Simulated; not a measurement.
```yaml
crystal:
  periodic: [false, false, false]
  atoms:
    - {symbol: Pt, position_ang: [-1.204957, -0.321165, 0.343743]}
    - {symbol: Pt, position_ang: [1.203287, 0.323696, -0.340968]}
    - {symbol: H, position_ang: [-1.952547, 0.881087, -0.202254]}
    - {symbol: H, position_ang: [2.421228, 1.042105, 0.278317]}
    - {symbol: H, position_ang: [-2.418424, -1.045066, -0.278161]}
    - {symbol: H, position_ang: [1.951402, -0.880656, 0.199333]}
basis:
  gaussian: {orbitals: def2-SVP, final_grid: {core_spheres: 1, valence_spheres: 1, degree: 3}}
total_charge: 1
magnetization: {spin_polarized: true, initial_magnetization: 1}
hamiltonian: {xc: {name: PBE}}
```

```sh
$ dft run in.yaml --threads 4 --pin off --events-out ev --progress --plain --max-ram 3916MiB
```

Shortened log:

```
Functional definition: PBE
898 factors; their error is unknown
mean field evaluation 1: about -6544.2947 eV, gradient 4.3e1 eV
mean field evaluation 2: about -6483.7424 eV, gradient 1.2e2 eV
mean field evaluation 4: about -6553.1416 eV, gradient 9.0e0 eV
mean field evaluation 8: about -6553.5102 eV, gradient 7.9e-2 eV
mean field evaluation 16: about -6685.1030 eV, gradient 1.7e-1 eV
mean field evaluation 32: about -6713.1971 eV, gradient 2.8e1 eV
mean field evaluation 64: about -6696.0899 eV, gradient 4.1e1 eV
mean field evaluation 96: about -6709.7216 eV, gradient 1.9e1 eV
mean field -6726.14572998 eV, -247.1812964315 hartree, gradient 2.6e-5 eV, S^2 0.771343; 6 other end points of the search recorded, 0 dependent functions left out
reference -6726.14576073 eV, -247.1812975614 hartree; 20, 19 occupied and 64, 65 virtual orbitals, 898 factors
Total energy: -6726.14576073 eV, -247.1812975614 hartree
```

Problem. Something in this input is off. What?

Solution. The integration grid is far too coarse. Self-consistency was reached. The result belongs to that input, not to the species as meant.

The run behind this (6 atoms in its input) took 2.6 s of wall time on 4 threads of Arm Neoverse V2. The host was shared with other jobs. The program was a development build.
